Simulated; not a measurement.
Reactions of AlBFH₅OSi (`OB[SiH](F)[AlH2]`).

Computed with an electronic-structure code on PBE0-D4/def2-TZVP structures; ΔE is electronic, products minus reactants. CCSD(T)/CBS adds triple-zeta CCSD(T) − MP2 to the extrapolated MP2 energy (def2 sets, frozen cores). This one scheme is used for every species. DFT in def2-TZVPP. Each species was taken in one conformer, which may not be the lowest. Close contacts that the SMILES don't draw, and that count in the energies: Cl···Al 2.51 Å in `F[SiH]([AlH2])[AlH][Cl]`.

```json
{"reaction": "`OB[SiH](F)[AlH2]` + `[SiH3]S` → `OBS[SiH3]` + `F[SiH2][AlH2]`", "r2SCAN-D4 (eV)": "-0.95", "HF/CBS(def2) (eV)": "-0.91", "MP2/CBS(def2) (eV)": "-1.03", "ωB97M-V (eV)": "-0.94", "CCSD(T)/CBS(def2) (eV)": "-0.94"}
{"reaction": "`OB[SiH](F)[AlH2]` + `[AlH2][Cl]` → `F[SiH]([AlH2])[AlH][Cl]` + `BO`", "r2SCAN-D4 (eV)": "-0.51", "HF/CBS(def2) (eV)": "-0.17", "MP2/CBS(def2) (eV)": "-0.49", "ωB97M-V (eV)": "-0.50", "CCSD(T)/CBS(def2) (eV)": "-0.47"}
{"reaction": "`OB[SiH](F)[AlH2]` + H₂O → `OBO` + `F[SiH2][AlH2]`", "r2SCAN-D4 (eV)": "-1.66", "HF/CBS(def2) (eV)": "-1.90", "MP2/CBS(def2) (eV)": "-1.67", "ωB97M-V (eV)": "-1.70", "CCSD(T)/CBS(def2) (eV)": "-1.62"}
{"reaction": "`OB[SiH](F)[AlH2]` + `C=C(N)S` → `C=C(N)SBO` + `F[SiH2][AlH2]`", "r2SCAN-D4 (eV)": "-1.19", "HF/CBS(def2) (eV)": "-1.11", "MP2/CBS(def2) (eV)": "-1.29", "ωB97M-V (eV)": "-1.20", "CCSD(T)/CBS(def2) (eV)": "-1.20"}
{"reaction": "`OB[SiH](F)[AlH2]` + HCl → `OBCl` + `F[SiH2][AlH2]`", "r2SCAN-D4 (eV)": "-1.24", "HF/CBS(def2) (eV)": "-1.39", "MP2/CBS(def2) (eV)": "-1.32", "ωB97M-V (eV)": "-1.27", "CCSD(T)/CBS(def2) (eV)": "-1.23"}
{"reaction": "`OB[SiH](F)[AlH2]` + `OCF` → `OBOCF` + `F[SiH2][AlH2]`", "r2SCAN-D4 (eV)": "-1.55", "HF/CBS(def2) (eV)": "-1.81", "MP2/CBS(def2) (eV)": "-1.62", "ωB97M-V (eV)": "-1.61", "CCSD(T)/CBS(def2) (eV)": "-1.57"}
```

Largest T1 diagnostic: 0.014, for `OB[SiH](F)[AlH2]`.

Wall-clock times of runs on species here (2 to 12 atoms): PBE0-D4/def2-TZVPP single point (15 runs), 0.2 to 4.9 s each; r2SCAN-D4/def2-TZVPP single point (15 runs), 0.45 to 7 s each; B97M-V/def2-TZVPP single point (13 runs), 0.55 to 12 s each; PBE0-D4/def2-TZVP relaxation (15 runs), 0.65 to 60 s each; CCSD(T)/def2-TZVPP single point (15 runs), 0.25 s to 5.2 min each; PBE0-D4/def2-TZVP vibrational analysis (13 runs), 0.8 s to 2.7 min each. They ran on 2 to 4 threads of various AMD EPYC and Arm Neoverse processors (where recorded). Some hosts were shared with other jobs. The program was a development build.
